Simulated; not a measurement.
Reactions of CH₆FGeIn (`[CH3][In]([F])[GeH3]`).

Isolated molecules relaxed with PBE0-D4/def2-TZVP; ΔE leaves out vibrations. CCSD(T)/CBS is the MP2 limit (def2-TZVPP, def2-QZVPP) plus CCSD(T) − MP2 in def2-TZVPP, frozen cores. This one scheme is used for every species. DFT in def2-TZVPP. def2 core potentials past Kr. For Ge, I, In, Se outer-core shells are correlated without core-valence functions, which leaves a few kJ/mol of doubt a bond. Scalar relativity is left out up to krypton. Each species was taken in one conformer, which may not be the lowest. Close contacts that the SMILES don't draw, and that count in the energies: O···In 2.38 Å in `[CH3][In]([F])[O][Si](O)(O)O`.

| reaction | CCSD(T)/def2-SVP (kJ/mol) | LDA (SPW92) (kJ/mol) | ωB97X-V (kJ/mol) | revPBE-D4 (kJ/mol) |
| --- | --- | --- | --- | --- |
| `[CH3][In]([F])[GeH3]` + `[Cl][Al]([Cl])[SeH]` → `[CH3][In]([F])[SeH]` + `[Cl][Al]([Cl])[GeH3]` | 25 | 24 | 25 | 25 |
| `[CH3][In]([F])[GeH3]` + `CO[Si](F)(F)F` → `C[O][In]([CH3])[F]` + `F[Si](F)(F)[GeH3]` | 133 | 130 | 131 | 118 |
| `[CH3][In]([F])[GeH3]` + `[GeH3][I]` → `[CH3][In]([F])[I]` + `[GeH3][GeH3]` | -46 | -38 | -41 | -38 |
| `[CH3][In]([F])[GeH3]` + `C=C[SiH](F)F` → `C=C[SiH](F)[GeH3]` + `[CH3][In]([F])[F]` | 132 | 140 | 133 | 119 |
| `[CH3][In]([F])[GeH3]` + `N=C=CO` → `COC=C=N` + `[F][InH][GeH3]` | 57 | 67 | 64 | 70 |
| `[CH3][In]([F])[GeH3]` + `C[S][GeH3]` → `[F][InH][GeH3]` + `C[S][GeH2][CH3]` | 0 | -3 | -5 | -4 |
| `[CH3][In]([F])[GeH3]` + H–F → `CF` + `[F][InH][GeH3]` | 67 | 79 | 72 | 79 |
| `[CH3][In]([F])[GeH3]` + CH₃NH₂ → `C[NH][In]([CH3])[F]` + GeH₄ | 40 | 49 | 44 | 51 |
| `[CH3][In]([F])[GeH3]` + `CO[SiH](C)O[Si](O)(O)O` → `[CH3][In]([F])[O][Si](O)(O)O` + `CO[SiH](C)[GeH3]` | 78 | 91 | 97 | 95 |
| `[CH3][In]([F])[GeH3]` + `[F][Al]1[CH]=[CH]1` → `[GeH3][Al]1[CH]=[CH]1` + `[CH3][In]([F])[F]` | 118 | 114 | 113 | 103 |

Question: Give the CCSD(T)/CBS values in the same order. (An estimate is asked.)

Answer: Computed: 26, 135, -45, 141, 78, -1, 93, 43, 93, 121 kJ/mol.

Largest T1 diagnostic: 0.016, for `C[O][In]([CH3])[F]`.

Wall times of runs on species here (2 to 19 atoms): revPBE-D4/def2-TZVPP single point (28 runs), 0.15 to 10 s each on 2 to 8 threads, plus one NVIDIA H100 GPU for 3 of the runs; PBE0-D4/def2-TZVP vibrational analysis (27 runs), 1.2 s to 3.7 min each on 2 to 8 threads, plus one NVIDIA H100 GPU for 3 of the runs. They ran on various AMD EPYC, Arm Neoverse and Intel Xeon processors (where recorded). Some hosts and some GPUs were shared, so the times are rough. The program was a development build.
